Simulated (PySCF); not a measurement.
Computed with PBE-D3(BJ)/def2-TZVP // BP86-D3(BJ)/def2-SVP in PySCF 2.14.0. All species are isolated molecules in the gas phase. One relaxed conformer stands for a flexible species; it need not be the lowest. 

Reference species: [Ti(CH3)4] (neutral, multiplicity 1).

The charge on the central atom (Mulliken) is 1.18 e and the mean distance from the central atom to its bonded neighbours is 2.071 Å. The HOMO is -6.14 eV and the coordination number is 4.

Changed species: [Ti(CH3)3(SH)] (1 of 4 CH3 replaced by SH; the reference has 0 of 4 CH3 replaced by SH).

Problem. What does the change do to the charge on the central atom (Mulliken), mean distance from the central atom to its bonded neighbours, HOMO and coordination number?

Solution. the charge on the central atom (Mulliken) drops by 0.19 e, to 0.99 e; the mean distance from the central atom to its bonded neighbours rises by 0.052 Å, to 2.123 Å; the HOMO falls by 0.17 eV, to -6.31 eV; the coordination number hardly moves.
